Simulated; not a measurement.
Saddle point of CH8OSi2, singlet (CH₈OSi₂ ([CH3][SiH]([OH])[SiH3]) → Si₂H₄O ([O][SiH][SiH3]) + CH₄; bonds formed: C2–H4; bonds broken: Si1–C2, O3–H4), PBE0-D4/def2-TZVP structure:

| atom | x (Å) | y (Å) | z (Å) |
| --- | --- | --- | --- |
| Si1 | -0.9030 | -0.2512 | 0.3563 |
| C2 | 1.0693 | -0.6817 | 1.0073 |
| O3 | -1.2506 | -1.7797 | 0.2382 |
| H4 | 0.0940 | -1.5218 | 0.6844 |
| H5 | -1.4189 | 0.5666 | 1.4964 |
| Si6 | -0.5090 | 1.1147 | -1.5162 |
| H7 | 1.3712 | -1.2923 | 1.8632 |
| H8 | 1.8114 | -0.7318 | 0.2129 |
| H9 | 1.0325 | 0.3438 | 1.4029 |
| H10 | 0.3615 | 0.4084 | -2.4919 |
| H11 | -1.8102 | 1.4433 | -2.1575 |
| H12 | 0.1516 | 2.3817 | -1.0959 |

Energies are electronic, without zero-point energy. Barriers and step energies count from the start structure reached by relaxing down the imaginary mode; all methods use the PBE0-D4 structures, on which another method's saddle can fall below an end. Basis: def2-TZVPP, with def2-QZVPP for the basis limit; cores frozen in the correlated methods. B3LYP uses VWN-RPA correlation. Extrapolation: Hartree–Fock as exp(−7.88 √X), correlation as X^−2.97.

| method | barrier (kJ/mol) | step energy (kJ/mol) |
| --- | --- | --- |
| SPW92 | 240.8 | 178.8 |
| PBE-D4 | 251.8 | 151.5 |
| BLYP-D4 | ? | 131.6 |
| r2SCAN-D4 | 268.9 | 165.4 |
| B97M-V | 282.9 | 162.1 |
| PBE0-D4 | 278.4 | 176.9 |
| B3LYP-D4 | ? | 154.8 |
| r2SCAN0-D4 | 287.9 | 183.6 |
| BHLYP-D4 | 312.9 | 179.7 |
| CAM-B3LYP-D4 | 292.5 | 168.7 |
| wB97X-V | 292.6 | 175.7 |
| wB97M-V | 288.0 | 170.4 |
| B2PLYP | 285.1 | 155.9 |
| PBE-QIDH | 290.8 | 183.5 |
| RPA on PBE | 287.5 | 152.6 |
| HF | ? | 190.2 |
| MP2 | 282.6 | 163.3 |
| CCSD | 305.4 | 173.2 |
| CCSD(T) | 292.3 | 165.3 |

Q: Fill in the withheld barriers. (To be estimated.)

A: Computed: HF 357.1; B3LYP-D4 283.4; BLYP-D4 262.6 kJ/mol. Each is the energy of the saddle less that of the start structure, by the same method.

For comparison, the barrier by CCSD(T) at an estimated basis limit (MP2 extrapolated from triple and quadruple zeta, plus CCSD(T) − MP2 in triple zeta) is 289.4 kJ/mol.

The T1 diagnostic stays at or below 0.018.

Labels in which every atom is bracketed show which atoms are joined, not bond orders.

For scale, one of the runs: CCSD(T)/def2-TZVPP, 258 basis functions (an equivalent command: `dft run in.yaml --threads 4`). Hardware: 4 CPU threads, shared host. Wall time 110 s; peak host memory 5.6 GiB.
